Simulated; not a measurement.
Reactions of C2H6GeSi (`[SiH3]C#[C][GeH3]`).

Gas-phase electronic energies from the program, PBE0-D4/def2-TZVP geometries. CCSD(T)/CBS is the MP2 limit (def2-TZVPP, def2-QZVPP) plus CCSD(T) − MP2 in def2-TZVPP, frozen cores. This one scheme is used for every species. DFT in def2-TZVPP. For Ge outer-core shells are correlated without core-valence functions, which leaves a few kJ/mol of doubt a bond. Scalar relativity is left out up to krypton. One conformer a species, not always the lowest.

```json
{"reaction": "`[SiH3]C#[C][GeH3]` + H₂O → `OC#[C][GeH3]` + SiH₄", "CCSD(T)/CBS(def2) (kJ/mol)": "136"}
{"reaction": "`[SiH3]C#[C][GeH3]` + `[OH][Ge][Cl]` → `[SiH3][O][Ge][Cl]` + `C#[C][GeH3]`", "CCSD(T)/CBS(def2) (kJ/mol)": "?"}
{"reaction": "`[SiH3]C#[C][GeH3]` + NH₃ → `NC#C[SiH3]` + GeH₄", "CCSD(T)/CBS(def2) (kJ/mol)": "74"}
{"reaction": "`[SiH3]C#[C][GeH3]` + H₂S → `[SH][GeH3]` + `C#C[SiH3]`", "CCSD(T)/CBS(def2) (kJ/mol)": "-23"}
```

Task: Fill in the missing values. (Estimate.)

Result: the program gave: `[SiH3]C#[C][GeH3]` + `[OH][Ge][Cl]` → `[SiH3][O][Ge][Cl]` + `C#[C][GeH3]`: -59.3 kJ/mol.

Largest T1 diagnostic: 0.014, for `[OH][Ge][Cl]`.

Wall-clock times of runs on species here (3 to 10 atoms): PBE0-D4/def2-TZVPP single point (13 runs), 0.2 to 4.8 s each; PBE0-D4/def2-TZVP vibrational analysis (13 runs), 0.8 s to 2.4 min each. They ran on 2 to 4 threads of various AMD EPYC and Arm Neoverse processors (where recorded). Some hosts were shared, so the times are rough. The program was a development build.
